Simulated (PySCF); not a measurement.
Record of a relaxation.

Species: C₂H₃BF₃P.
Bonds: F1–C2, C2–F3, C2–C4 (double), C4–F5, C4–B6, B6–P7. Hydrogens: H8 on B6; H9, H10 on P7.

Method: PBE0-D3(BJ)/def2-SVP geometry optimisation, gas phase (PySCF 2.14.0); density fitting, grid level 1; the optimiser is geomeTRIC in internal coordinates, started from a GFN2-xTB structure with every atom displaced at random (about 0.01 Å). The frame can shift and turn from step to step; on so coarse a grid that alone can change the energy by a few meV, and forces under 0.02 eV/Å are noise.

Step 0: E = -20211.3667 eV, largest atomic force 1.444 eV/Å
```
atom  x, y, z in Å  |  force x, y, z in eV/Å
F1     -2.640    1.562    0.008    0.062   0.138   0.248
C2     -1.803    0.648   -0.358    0.384  -1.000  -0.935
F3     -2.276   -0.010   -1.414    0.612   0.518   1.033
C4     -0.586    0.387    0.217   -1.364   0.316  -0.354
F5     -0.305    1.156    1.282    0.081   0.163   0.114
B6      0.394   -0.674   -0.250    0.096   0.632   0.515
P7      1.946   -0.904    0.739   -0.726  -0.536   0.935
H8      0.109   -1.401   -1.113   -0.228  -0.624  -0.799
H9      2.318    0.389    1.073    0.159   0.728   0.218
H10     2.893   -1.174   -0.204    0.924  -0.335  -0.977
```

Step 1: E = -20211.4749 eV, largest atomic force 0.472 eV/Å
```
atom  x, y, z in Å  |  force x, y, z in eV/Å
F1     -2.729    1.436   -0.167   -0.058  -0.010  -0.050
C2     -1.803    0.568   -0.442    0.339   0.080   0.319
F3     -2.101   -0.170   -1.465   -0.271   0.019  -0.191
C4     -0.643    0.436    0.243   -0.017  -0.132  -0.028
F5     -0.466    1.261    1.291   -0.026  -0.047  -0.146
B6      0.404   -0.599   -0.171   -0.034   0.050  -0.007
P7      1.970   -0.889    0.816    0.144   0.011   0.013
H8      0.137   -1.343   -1.081    0.044   0.019   0.007
H9      2.358    0.434    1.167    0.009  -0.047  -0.011
H10     2.922   -1.155   -0.214   -0.131   0.057   0.092
```

Step 2: E = -20211.4693 eV, largest atomic force 0.558 eV/Å
```
atom  x, y, z in Å  |  force x, y, z in eV/Å
F1     -2.688    1.472   -0.113    0.197   0.212   0.385
C2     -1.800    0.578   -0.425   -0.401  -0.057  -0.384
F3     -2.224   -0.096   -1.452    0.316  -0.345  -0.105
C4     -0.619    0.388    0.207   -0.423   0.075  -0.231
F5     -0.432    1.233    1.235    0.284   0.021   0.215
B6      0.422   -0.647   -0.211   -0.039   0.133   0.144
P7      1.961   -0.877    0.838    0.088  -0.071  -0.008
H8      0.184   -1.404   -1.117   -0.009   0.031  -0.013
H9      2.307    0.459    1.177   -0.020  -0.001  -0.013
H10     2.940   -1.126   -0.160    0.007   0.003   0.011
```

Step 3: E = -20211.4906 eV, largest atomic force 0.181 eV/Å
```
atom  x, y, z in Å  |  force x, y, z in eV/Å
F1     -2.675    1.482   -0.091   -0.046  -0.080  -0.105
C2     -1.808    0.576   -0.432    0.070  -0.058   0.006
F3     -2.204   -0.129   -1.452   -0.032   0.113   0.102
C4     -0.628    0.396    0.204   -0.121  -0.010  -0.134
F5     -0.413    1.234    1.232    0.072   0.030   0.090
B6      0.414   -0.638   -0.211    0.027   0.040   0.079
P7      1.955   -0.882    0.835    0.007  -0.045   0.005
H8      0.177   -1.387   -1.123    0.001   0.005  -0.015
H9      2.303    0.449    1.184   -0.013   0.013  -0.003
H10     2.930   -1.121   -0.168    0.035  -0.008  -0.025
```

Step 4: E = -20211.4878 eV, largest atomic force 0.180 eV/Å
```
atom  x, y, z in Å  |  force x, y, z in eV/Å
F1     -2.714    1.452   -0.131    0.001   0.069   0.068
C2     -1.813    0.569   -0.437   -0.036   0.074   0.096
F3     -2.186   -0.152   -1.451    0.073  -0.041  -0.010
C4     -0.639    0.419    0.219    0.150  -0.098   0.011
F5     -0.420    1.251    1.254   -0.151   0.029  -0.082
B6      0.413   -0.609   -0.186    0.002  -0.056  -0.095
P7      1.972   -0.897    0.825   -0.044   0.033   0.035
H8      0.169   -1.346   -1.106    0.014  -0.022  -0.017
H9      2.340    0.425    1.191    0.012   0.000   0.008
H10     2.928   -1.132   -0.198   -0.021   0.012  -0.014
```

Step 5: E = -20211.4926 eV, largest atomic force 0.028 eV/Å
```
atom  x, y, z in Å  |  force x, y, z in eV/Å
F1     -2.698    1.464   -0.107    0.007  -0.013   0.002
C2     -1.812    0.571   -0.430   -0.012  -0.004  -0.002
F3     -2.198   -0.143   -1.444   -0.009  -0.001  -0.011
C4     -0.633    0.407    0.209    0.009  -0.004   0.000
F5     -0.423    1.247    1.239    0.019   0.009   0.018
B6      0.417   -0.622   -0.201   -0.009   0.002  -0.008
P7      1.966   -0.891    0.829   -0.005   0.002   0.009
H8      0.179   -1.364   -1.119    0.003   0.001  -0.006
H9      2.322    0.435    1.190    0.001   0.001   0.002
H10     2.931   -1.124   -0.186   -0.004   0.007  -0.005
```

Step 6: E = -20211.4928 eV, largest atomic force 0.032 eV/Å
```
atom  x, y, z in Å  |  force x, y, z in eV/Å
F1     -2.696    1.461   -0.097   -0.003  -0.004   0.003
C2     -1.812    0.569   -0.427   -0.004   0.011   0.017
F3     -2.204   -0.143   -1.440    0.007   0.001   0.007
C4     -0.629    0.405    0.206   -0.011  -0.006  -0.030
F5     -0.409    1.243    1.236   -0.013  -0.001  -0.004
B6      0.417   -0.625   -0.209    0.004   0.004   0.017
P7      1.961   -0.888    0.829    0.012  -0.014  -0.005
H8      0.180   -1.367   -1.127    0.003   0.007  -0.001
H9      2.312    0.441    1.190   -0.004   0.001  -0.002
H10     2.931   -1.117   -0.183    0.008   0.001  -0.002
```

Step 7: E = -20211.4929 eV, largest atomic force under 0.02 eV/Å
```
atom  x, y, z in Å  |  force x, y, z in eV/Å
F1     -2.700    1.457   -0.093    0.000  -0.004   0.001
C2     -1.814    0.567   -0.425   -0.004  -0.002   0.006
F3     -2.206   -0.146   -1.438    0.003   0.002   0.004
C4     -0.630    0.406    0.206   -0.002   0.003  -0.009
F5     -0.412    1.246    1.236   -0.003  -0.002   0.002
B6      0.418   -0.622   -0.208    0.001   0.000   0.003
P7      1.965   -0.889    0.826    0.002  -0.004  -0.001
H8      0.182   -1.363   -1.128    0.001   0.003  -0.003
H9      2.315    0.438    1.191   -0.001   0.001   0.000
H10     2.933   -1.115   -0.188    0.003   0.003  -0.003
```

Question: Summarise the path.

Answer: The energy falls by 2.91 kcal/mol from step 0 to step 7; nine tenths of that is first reached at step 3. It rises by more than 0.2 meV at steps 2 and 4. The largest force goes from 1.444 to under 0.02 eV/Å. Among the bonds P7–H10 changes most, from 1.364 to 1.420 Å; the atoms move by 0.063 Å rms after alignment.

What follows is the cost of the whole optimisation. Time: 47 s of wall time; peak memory 0.50 GiB. Hardware: Arm Neoverse V1, one thread, no GPU, shared host.
